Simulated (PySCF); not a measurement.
Isomers of C6H13PSi, mass 144.052 u with the commonest isotopes. Computed with PBE0/pcSseg-1 in PySCF (dipole) on a GFN2-xTB geometry, gas phase. One conformer each, none proved a minimum here; rigid rotors.

Question: Order these by out-of-plane moment Σ m c² = (Ia + Ib − Ic)/2, smallest first.
A. `[CH3:1][C:2]1=[CH:3][CH2:4][P:5]([CH2:6][SiH3:7])[CH2:8]1` with C4–P5–C6–Si7 173°, C2–C3–C4–P5 -15°, C3–C4–P5–C6 -78°, C4–P5–C8–C2 -20°, C1–C2–C8–P5 -165°
B. `[CH2:1]=[C:2]([CH3:3])[P:4]1[CH2:5][CH:6]([SiH3:7])[CH2:8]1` with C1–C2–P4–C5 55°, C2–P4–C5–C6 81°, P4–C5–C6–Si7 143°, C5–C6–C8–P4 -20°, C2–P4–C8–C6 -81°
C. `[CH3:1][C:2]1=[C:3]([CH3:4])[CH2:5][P:6]([SiH3:7])[CH2:8]1` with C2–C3–C5–P6 17°, C3–C5–P6–Si7 77°, C5–P6–C8–C2 21°, C1–C2–C8–P6 165°

Answer: A (58.88 u·Å²), B (82.63 u·Å²), C (105.89 u·Å²).

Question: Order these by radius of gyration √(Σ m r²/M), smallest first.
A. `[CH3:1][C:2]1=[C:3]([CH3:4])[CH2:5][P:6]([SiH3:7])[CH2:8]1` with C2–C3–C5–P6 17°, C3–C5–P6–Si7 77°, C5–P6–C8–C2 21°, C1–C2–C8–P6 165°
B. `[CH3:1][C:2]1=[CH:3][CH2:4][P:5]([CH2:6][SiH3:7])[CH2:8]1` with C4–P5–C6–Si7 173°, C2–C3–C4–P5 -15°, C3–C4–P5–C6 -78°, C4–P5–C8–C2 -20°, C1–C2–C8–P5 -165°
C. `[CH2:1]=[C:2]([CH3:3])[P:4]1[CH2:5][CH:6]([SiH3:7])[CH2:8]1` with C1–C2–P4–C5 55°, C2–P4–C5–C6 81°, P4–C5–C6–Si7 143°, C5–C6–C8–P4 -20°, C2–P4–C8–C6 -81°

Answer: A (2.097 Å), B (2.235 Å), C (2.285 Å).

Question: Order these by dipole moment, largest first.
A. `[CH3:1][C:2]1=[C:3]([CH3:4])[CH2:5][P:6]([SiH3:7])[CH2:8]1` with C2–C3–C5–P6 17°, C3–C5–P6–Si7 77°, C5–P6–C8–C2 21°, C1–C2–C8–P6 165°
B. `[CH2:1]=[C:2]([CH3:3])[P:4]1[CH2:5][CH:6]([SiH3:7])[CH2:8]1` with C1–C2–P4–C5 55°, C2–P4–C5–C6 81°, P4–C5–C6–Si7 143°, C5–C6–C8–P4 -20°, C2–P4–C8–C6 -81°
C. `[CH3:1][C:2]1=[CH:3][CH2:4][P:5]([CH2:6][SiH3:7])[CH2:8]1` with C4–P5–C6–Si7 173°, C2–C3–C4–P5 -15°, C3–C4–P5–C6 -78°, C4–P5–C8–C2 -20°, C1–C2–C8–P5 -165°

Answer: A (1.90 D), C (1.65 D), B (1.19 D).

| SMILES | point group | Ia (u·Å²) | Ib (u·Å²) | Ic (u·Å²) | κ | μa (D) | μb (D) | μc (D) |
| --- | --- | --- | --- | --- | --- | --- | --- | --- |
| CC1=C(C)CP([SiH3])C1 | near Cs | 258.72 | 480.40 | 527.35 | -0.81 | 1.81 | 0.01 | 0.55 |
| CC1=CCP(C[SiH3])C1 | C1 | 227.87 | 550.64 | 660.75 | -0.79 | 1.20 | 0.64 | 0.94 |
| C=C(C)P1CC([SiH3])C1 | – | 181.32 | 653.61 | 669.66 | -0.98 | 0.02 | 0.50 | 1.08 |

Timing: 3 timed runs behind this (PBE0/pcSseg-1 NMR shielding; inputs of 21 atoms) took 23 to 59 s of wall time each, on one thread of Arm Neoverse V1 (where recorded). Some hosts were shared with other jobs, which can slow a run.
